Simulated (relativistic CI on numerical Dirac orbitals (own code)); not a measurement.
Level scheme of Db64+

Method of calculation: Dirac-Coulomb-Breit CI, KLI orbitals optimised for each configuration, model QED (radiative potential, 1s self-energy scaled to tabulated hydrogen-like ionisation energies), unscaled Slater integrals (own radial code, finite nucleus).

CI space (outside the closed core [Ar] 3d10): 4s²4p⁶4d⁵, 4s²4p⁶4d⁴4f, 4s²4p⁵4d⁶, 4s4p⁶4d⁵4f, 4p⁶4d⁷, 4p⁵4d⁸, 4s²4p⁶4d³5s², 4s²4p⁶4d²4f5s², 4s4p⁶4d³4f5s². Double excitations out of closed p, d and f shells are left out; levels of such configurations are missing from the list, as are those of other unlisted configurations, and high levels can miss mixing partners.

The lowest level is 4s²4p⁶4d⁵ ²D5/2, with 28 % of that term; Hund's rules for 4s²4p⁶4d⁵ give ⁶S with J = 5/2, of which the calculation keeps J, while another term leads.

| No. | Configuration | Term | J | E (Ry) | % | Next component (%) | jj configuration (%) |
| --- | --- | --- | --- | --- | --- | --- | --- |
| 1 | 4s²4p⁶4d⁵ | ²D | 5/2 | 0.0000 | 28 | 22 ⁴P | 4d5/2 (100) |
| 2 | 4s²4p⁶4d⁵ | ⁶S | 5/2 | 7.6232 | 29 | 25 ⁴P | 4d3/2^3 4d5/2^2 (99) |
| 3 | 4s²4p⁶4d⁵ | ⁴G | 7/2 | 8.1828 | 29 | 26 ²F | 4d3/2^3 4d5/2^2 (100) |
| 4 | 4s²4p⁶4d⁵ | ²H | 11/2 | 8.2762 | 48 | 27 ⁴G | 4d3/2^3 4d5/2^2 (100) |
| 5 | 4s²4p⁶4d⁵ | ⁴D | 3/2 | 8.2811 | 37 | 25 ⁴P | 4d3/2^3 4d5/2^2 (100) |
| 6 | 4s²4p⁶4d⁵ | ²G | 9/2 | 8.5540 | 38 | 23 ⁴F | 4d3/2^3 4d5/2^2 (100) |
| 7 | 4s²4p⁶4d⁵ | ²D | 5/2 | 8.7642 | 42 | 22 ²F | 4d3/2^3 4d5/2^2 (99) |
| 8 | 4s²4p⁶4d⁵ | ²F | 7/2 | 8.9541 | 40 | 38 ²G | 4d3/2^3 4d5/2^2 (100) |
| 9 | 4s²4p⁶4d⁵ | ²S | 1/2 | 9.0226 | 37 | 31 ⁴P | 4d3/2^3 4d5/2^2 (99) |
| 10 | 4s²4p⁶4d⁵ | ²D | 3/2 | 9.9134 | 68 | 15 ⁴F | 4d3/2^3 4d5/2^2 (99) |
| 11 | 4s²4p⁶4d⁵ | ⁶S | 5/2 | 15.7318 | 40 | 26 ⁴G | 4d3/2^2 4d5/2^3 (99) |
| 12 | 4s²4p⁶4d⁵ | ⁴D | 7/2 | 16.2065 | 52 | 43 ⁴G | 4d3/2^2 4d5/2^3 (100) |
| 13 | 4s²4p⁶4d⁵ | ⁴G | 11/2 | 16.2464 | 52 | 48 ²I | 4d3/2^2 4d5/2^3 (100) |
| 14 | 4s²4p⁶4d⁵ | ⁴G | 9/2 | 16.3368 | 66 | 34 ²G | 4d3/2^2 4d5/2^3 (100) |
| 15 | 4s²4p⁶4d⁵ | ²I | 13/2 | 16.5291 | 100 |  | 4d3/2^2 4d5/2^3 (100) |
| 16 | 4s²4p⁶4d⁵ | ⁴D | 1/2 | 16.5710 | 80 | 19 ²S | 4d3/2^2 4d5/2^3 (100) |
| 17 | 4s²4p⁶4d⁵ | ⁴P | 3/2 | 16.6513 | 54 | 36 ⁴F | 4d3/2^2 4d5/2^3 (100) |
| 18 | 4s²4p⁶4d⁵ | ²F | 5/2 | 16.6964 | 42 | 34 ⁴D | 4d3/2^2 4d5/2^3 (100) |
| 19 | 4s²4p⁶4d⁵ | ²H | 9/2 | 16.9758 | 53 | 47 ⁴F | 4d3/2^2 4d5/2^3 (100) |
| 20 | 4s²4p⁶4d⁵ | ²G | 7/2 | 17.1023 | 61 | 36 ²F | 4d3/2^2 4d5/2^3 (100) |
| 21 | 4s²4p⁶4d⁵ | ⁴F | 5/2 | 17.1735 | 66 | 27 ²D | 4d3/2^2 4d5/2^3 (100) |
| 22 | 4s²4p⁶4d⁵ | ²D | 3/2 | 17.1885 | 81 | 19 ⁴D | 4d3/2^2 4d5/2^3 (99) |
| 23 | 4s²4p⁶4d⁵ | ⁴P | 1/2 | 17.5090 | 51 | 45 ²P | 4d3/2^2 4d5/2^3 (97) |
| 24 | 4s²4p⁶4d⁵ | ²G | 7/2 | 17.5335 | 50 | 31 ²F | 4d3/2^2 4d5/2^3 (99) |
| 25 | 4s²4p⁶4d⁵ | ²G | 9/2 | 17.9638 | 82 | 9 ²H | 4d3/2^2 4d5/2^3 (100) |
| 26 | 4s²4p⁶4d⁵ | ²P | 3/2 | 18.6778 | 74 | 23 ²D | 4d3/2^2 4d5/2^3 (100) |
| 27 | 4s²4p⁶4d⁵ | ²D | 5/2 | 18.9241 | 83 | 9 ²F | 4d3/2^2 4d5/2^3 (99) |
| 28 | 4s²4p⁶4d⁴4f | ⁴G° | 5/2 | 24.2711 | 29 | 24 ²F° | 4d3/2^4 4f5/2 (99) |
| 29 | 4s²4p⁶4d⁵ | ⁴P | 5/2 | 24.4287 | 32 | 24 ²F | 4d3/2 4d5/2^4 (99) |
| 30 | 4s²4p⁶4d⁵ | ²F | 7/2 | 24.9256 | 28 | 25 ⁴F | 4d3/2 4d5/2^4 (100) |
| 31 | 4s²4p⁶4d⁵ | ²H | 11/2 | 25.0213 | 52 | 27 ²I | 4d3/2 4d5/2^4 (100) |
| 32 | 4s²4p⁶4d⁵ | ⁴D | 3/2 | 25.0462 | 33 | 26 ²D | 4d3/2 4d5/2^4 (100) |
| 33 | 4s²4p⁶4d⁵ | ²G | 9/2 | 25.3355 | 47 | 21 ⁴F | 4d3/2 4d5/2^4 (100) |
| 34 | 4s²4p⁶4d⁵ | ²D | 5/2 | 25.5712 | 53 | 23 ²F | 4d3/2 4d5/2^4 (99) |
| 35 | 4s²4p⁶4d⁵ | ²G | 7/2 | 25.7285 | 46 | 38 ²F | 4d3/2 4d5/2^4 (100) |
| 36 | 4s²4p⁶4d⁵ | ²S | 1/2 | 25.9869 | 40 | 36 ²P | 4d3/2 4d5/2^4 (99) |
| 37 | 4s²4p⁶4d⁵ | ²D | 3/2 | 26.8322 | 73 | 14 ²P | 4d3/2 4d5/2^4 (99) |
| 38 | 4s²4p⁶4d⁴4f | ²F° | 7/2 | 27.4032 | 17 | 16 ⁴F° | 4d3/2^4 4f7/2 (85) |
| 39 | 4s²4p⁵4d⁶ | ⁴G° | 11/2 | 28.9249 | 44 | 26 ⁶F° | 4p3/2^3 4d5/2^2 (98) |
| 40 | 4s²4p⁵4d⁶ | ²D° | 5/2 | 29.2999 | 31 | 22 ⁴P° | 4p3/2^3 4d5/2^2 (97) |
| 41 | 4s²4p⁵4d⁶ | ⁴F° | 9/2 | 29.5107 | 39 | 25 ²G° | 4p3/2^3 4d5/2^2 (98) |
| 42 | 4s²4p⁵4d⁶ | ⁴D° | 7/2 | 29.6624 | 32 | 21 ²F° | 4p3/2^3 4d5/2^2 (83) |
| 43 | 4s²4p⁵4d⁶ | ²P° | 1/2 | 30.0008 | 42 | 21 ⁴D° | 4p3/2^3 4d5/2^2 (97) |
| 44 | 4s²4p⁵4d⁶ | ⁴D° | 7/2 | 30.5616 | 28 | 25 ²F° | 4p3/2^3 4d5/2^2 (86) |
| 45 | 4s²4p⁵4d⁶ | ²D° | 5/2 | 30.5683 | 18 | 14 ²F° | 4p3/2^3 4d5/2^2 (62) |

Energies count from the lowest computed level; ° marks odd parity. Filled j subshells are mostly left out of the jj labels.

The mean weight of the leading LS term, summed over parents, in these 45 levels is 48 %, and that of the leading jj configuration (from the same eigenvectors) 97 %, so jj coupling describes them better and the LS labels are nominal.

At this charge energies of transitions that change n are usually good to better than 1 %, and those within a shell (Δn = 0) to a few per cent.

LS names give the leading component of a level, which can be under half, so a name can repeat, a term be missing and a line seem to break the LS rules.

Time and hardware: the run behind this needed 1.9 s on one thread of Arm Neoverse N1. The host was shared, so the time is rough.
